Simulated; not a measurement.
The numbers below are computed, except where a source is named.
Charge is removed step by step from the 7s1/2 level of Rf+, starting from [Rn] 5f14 6d1 7s2. Level of theory: Dirac Kohn-Sham, BLYP, spin-unpolarised, spherical densities, point nucleus; open shells are shared between the two j in proportion to 2j + 1 (a radial shooting solver on a logarithmic mesh with Libxc functionals).

| removed (e) | E - E(0) (eV) | eigenvalue (eV) | E minus straight line (eV) |
|---|---|---|---|
| 0 | 0.000 | -12.440 | 0.000 |
| 0.125 | 1.609 | -13.302 | -0.387 |
| 0.25 | 3.326 | -14.173 | -0.666 |
| 0.375 | 5.152 | -15.054 | -0.836 |
| 0.5 | 7.090 | -15.945 | -0.895 |
| 0.625 | 9.139 | -16.844 | -0.842 |
| 0.75 | 11.301 | -17.753 | -0.676 |
| 0.875 | 13.578 | -18.670 | -0.395 |
| 1 | 15.969 | -19.596 | 0.000 |

Removing the whole electron costs 15.969 eV by Delta-SCF, against 12.440 eV from minus the eigenvalue at the starting occupation. Slater's transition state (half an electron removed) gives 15.945 eV. Integrating minus the eigenvalue over the occupation (Janak's theorem) gives 15.969 eV. The mean slope of the eigenvalue, de/dn, is 7.16 eV per electron.

Cost: 9 timed runs behind this took 0.25 to 0.26 s of wall time each (median 0.26 s), on one thread (processor not recorded).
